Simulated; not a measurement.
The same group exchange along the group F, Cl, Br, I.

Computed with an electronic-structure code on PBE0-D4/def2-TZVP structures; ΔE is electronic, products minus reactants. CCSD(T)/CBS is the MP2 limit (def2-TZVPP, def2-QZVPP) plus CCSD(T) − MP2 in def2-TZVPP, frozen cores. DFT in def2-TZVPP. Elements past krypton have def2 core potentials. For Br, Ge, I, Se outer-core shells are correlated without core-valence functions, which leaves a few kJ/mol of doubt a bond. Scalar relativity is left out up to krypton. One conformer a species, not always the lowest.

```
                                                            reaction  r2SCAN-D4 (kcal/mol)  ωB97M-V (kcal/mol)
  `[CH3][GeH2][F]` + `N[SiH2][SeH]` → `C[SiH](N)[SeH]` + `[F][GeH3]`                  -1.6                -1.9
`[CH3][GeH2][Cl]` + `N[SiH2][SeH]` → `C[SiH](N)[SeH]` + `[Cl][GeH3]`                  -2.0                -2.2
`[CH3][GeH2][Br]` + `N[SiH2][SeH]` → `C[SiH](N)[SeH]` + `[GeH3][Br]`                  -2.1                -2.3
  `[CH3][GeH2][I]` + `N[SiH2][SeH]` → `C[SiH](N)[SeH]` + `[GeH3][I]`                  -2.4                -2.5
```

Task: Give the CCSD(T)/CBS values in the same order. (Estimate.)

Result: The calculation gave: -0.9, -1.3, -1.3, -1.4 kcal/mol.

Largest T1 diagnostic: 0.012, for `[F][GeH3]`.

Wall-clock times of runs on species here (5 to 11 atoms): PBE0-D4/def2-TZVPP single point (10 runs), 0.85 to 3.6 s each; PBE0-D4/def2-TZVP vibrational analysis (9 runs), 13 s to 2 min each. They ran on 2 to 4 threads of various Arm Neoverse and Intel Xeon processors (where recorded). Some hosts were shared with other jobs. The program was a development build.
